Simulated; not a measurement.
Born–Oppenheimer molecular dynamics of CH5Ga (7 atoms, charge 0, multiplicity 1). It starts at the highest image of a converged band. Of that band: Neighbouring images differ by up to 2.0 eV, so the band resolves the path poorly. A vibrational analysis at the climbing image gives one clearly imaginary mode, 1282i cm⁻¹: a first-order saddle point.

Theory: RKS B3LYP-D4/def2-SVP.

```json
{"ensemble": "NVE (velocity Verlet)", "time step": "0.5 fs", "steps asked": "200", "starting velocities drawn for": "300 K", "seed": "8680"}
```

Frames 2.5 fs apart, positions in Å, forces in eV/Å.

Velocities at 65.0 fs (Å/ps):

```
Ga -2.46 0.72 1.16
H -30.44 -13.79 -78.62
C 5.91 8.76 3.31
H -9.15 -72.85 67.46
H 71.24 -19.53 -33.82
H 74.26 -16.14 -19.84
H -6.57 -31.83 -54.63
```

```xyz
7
Properties=species:S:1:pos:R:3:forces:R:3 time_fs=65.0 energy_less_start_eV=-1.690 T=2914
Ga 0.471 0.003 0.955 2.65 -1.83 0.09
H 2.119 -0.601 0.606 -1.33 1.03 -0.05
C -0.743 0.484 -0.488 -0.65 -2.29 1.49
H -1.229 -0.634 -0.275 1.54 1.52 -2.01
H 0.341 -0.887 2.311 -0.73 0.82 -0.21
H -0.369 0.932 -1.449 -0.59 -1.05 0.61
H -1.655 0.850 -0.074 -0.89 1.80 0.09
7
Properties=species:S:1:pos:R:3:forces:R:3 time_fs=67.5 energy_less_start_eV=-1.127 T=2047
Ga 0.466 0.004 0.957 2.44 -1.52 -0.61
H 2.006 -0.605 0.409 -0.99 0.97 0.04
C -0.728 0.500 -0.478 -0.20 -2.56 0.69
H -1.200 -0.759 -0.169 1.72 2.39 -2.04
H 0.496 -0.913 2.227 -0.85 0.51 0.56
H -0.210 0.855 -1.466 -1.37 -1.31 1.55
H -1.709 0.828 -0.206 -0.75 1.51 -0.19
7
Properties=species:S:1:pos:R:3:forces:R:3 time_fs=70.0 energy_less_start_eV=-1.549 T=2695
Ga 0.463 0.004 0.960 1.95 -0.88 -0.82
H 1.835 -0.552 0.214 -0.28 0.66 0.03
C -0.716 0.502 -0.463 -2.79 -2.03 1.25
H -1.072 -0.742 -0.183 1.07 2.44 -1.73
H 0.600 -0.910 2.176 -0.76 0.20 1.11
H -0.128 0.704 -1.400 -0.94 -0.54 0.59
H -1.796 0.890 -0.350 1.75 0.16 -0.41
7
Properties=species:S:1:pos:R:3:forces:R:3 time_fs=72.5 energy_less_start_eV=-1.930 T=3276
Ga 0.462 0.003 0.962 1.55 -0.36 -0.16
H 1.649 -0.460 0.019 0.57 0.14 -0.04
C -0.717 0.496 -0.442 -3.24 0.62 0.91
H -0.887 -0.592 -0.297 -0.80 -0.63 -0.70
H 0.660 -0.892 2.188 -0.58 0.22 0.98
H -0.097 0.521 -1.304 0.40 0.62 -1.15
H -1.789 0.965 -0.514 2.09 -0.61 0.16
7
Properties=species:S:1:pos:R:3:forces:R:3 time_fs=75.0 energy_less_start_eV=-1.269 T=2266
Ga 0.462 0.002 0.963 1.38 -0.53 0.37
H 1.494 -0.359 -0.175 1.01 -0.30 0.32
C -0.733 0.494 -0.418 -0.16 4.18 -0.92
H -0.746 -0.506 -0.454 -2.07 -5.47 0.01
H 0.686 -0.860 2.256 -0.42 0.54 0.35
H -0.050 0.378 -1.264 0.27 1.85 -0.55
H -1.669 1.009 -0.670 -0.01 -0.27 0.42
7
Properties=species:S:1:pos:R:3:forces:R:3 time_fs=77.5 energy_less_start_eV=-0.946 T=1762
Ga 0.463 0.000 0.965 1.37 -1.01 0.02
H 1.398 -0.275 -0.347 1.13 -0.50 1.19
C -0.750 0.506 -0.398 2.30 -2.93 -2.50
H -0.723 -0.669 -0.607 -1.72 0.92 0.75
H 0.685 -0.796 2.345 -0.33 0.75 -0.24
H 0.009 0.339 -1.253 -0.69 2.12 0.77
H -1.552 1.042 -0.806 -2.07 0.66 0.02
7
Properties=species:S:1:pos:R:3:forces:R:3 time_fs=80.0 energy_less_start_eV=-0.541 T=1139
Ga 0.466 -0.003 0.967 1.40 -1.12 -0.32
H 1.369 -0.220 -0.451 1.13 -0.56 1.78
C -0.757 0.508 -0.390 -0.19 -2.68 -4.14
H -0.800 -0.807 -0.718 -0.92 2.77 1.19
H 0.666 -0.690 2.422 -0.26 0.67 -0.51
H 0.032 0.422 -1.204 -0.67 1.40 0.72
H -1.536 1.100 -0.929 -0.48 -0.49 1.27
7
Properties=species:S:1:pos:R:3:forces:R:3 time_fs=82.5 energy_less_start_eV=-0.857 T=1628
Ga 0.469 -0.007 0.968 1.14 -0.70 -0.53
H 1.407 -0.198 -0.450 0.86 -0.50 1.85
C -0.765 0.496 -0.403 -2.75 -1.82 -3.28
H -0.932 -0.784 -0.760 -0.07 3.09 1.09
H 0.630 -0.544 2.470 -0.16 0.39 -0.44
H 0.023 0.589 -1.119 0.70 0.57 -0.70
H -1.556 1.133 -0.980 0.28 -1.03 2.02
7
Properties=species:S:1:pos:R:3:forces:R:3 time_fs=85.0 energy_less_start_eV=-1.841 T=3138
Ga 0.474 -0.011 0.969 0.62 -0.07 -0.70
H 1.496 -0.206 -0.341 0.53 -0.42 1.51
C -0.785 0.476 -0.431 -1.21 0.09 -1.73
H -1.069 -0.587 -0.742 0.48 0.77 0.00
H 0.585 -0.375 2.494 -0.05 0.10 -0.07
H 0.044 0.790 -1.067 0.11 -0.38 -0.56
H -1.566 1.112 -0.916 -0.47 -0.08 1.55
7
Properties=species:S:1:pos:R:3:forces:R:3 time_fs=87.5 energy_less_start_eV=-1.624 T=2824
Ga 0.479 -0.015 0.970 -0.10 0.27 -0.60
H 1.618 -0.239 -0.143 0.42 -0.33 0.82
C -0.810 0.459 -0.468 4.20 6.68 1.37
H -1.195 -0.384 -0.735 -1.47 -6.51 -2.71
H 0.536 -0.199 2.513 -0.02 -0.02 0.19
H 0.067 0.965 -1.047 -1.52 -1.67 -0.08
H -1.607 1.092 -0.761 -1.51 1.59 1.01
7
Properties=species:S:1:pos:R:3:forces:R:3 time_fs=90.0 energy_less_start_eV=-2.433 T=4054
Ga 0.484 -0.019 0.970 -0.60 0.35 -0.26
H 1.765 -0.293 0.104 0.37 -0.24 0.20
C -0.819 0.468 -0.500 -0.77 0.90 0.28
H -1.367 -0.463 -0.856 1.61 0.47 -0.59
H 0.485 -0.024 2.541 -0.11 -0.04 0.01
H 0.009 1.049 -1.038 -1.24 -1.42 -0.65
H -1.718 1.146 -0.540 0.74 -0.01 1.02
7
Properties=species:S:1:pos:R:3:forces:R:3 time_fs=92.5 energy_less_start_eV=-2.126 T=3591
Ga 0.489 -0.023 0.970 -0.28 0.36 -0.16
H 1.931 -0.360 0.366 -0.19 -0.10 0.07
C -0.831 0.483 -0.529 -4.63 -1.84 1.72
H -1.461 -0.550 -1.020 2.45 3.01 0.86
H 0.427 0.148 2.568 -0.22 -0.12 -0.42
H -0.115 1.055 -1.070 0.42 0.27 -1.78
H -1.790 1.203 -0.266 2.45 -1.58 -0.30
```

Of the whole run (100 fs, mean temperature of the second half 2937 K): The conserved energy stayed within 2.3 meV per atom of its start (net change -0.077 meV per atom), so the integration is sound. The system heated up, since it started high on the potential surface and ran downhill. A run of 0.1 ps of so small a system gives no equilibrium averages. The orbitals stay closed-shell, which can raise the energy where a bond breaks towards radicals; this wasn't checked here.

Run time: 12 min on 1 thread of Arm Neoverse N1 (shared host), peak memory 0.24 GiB.
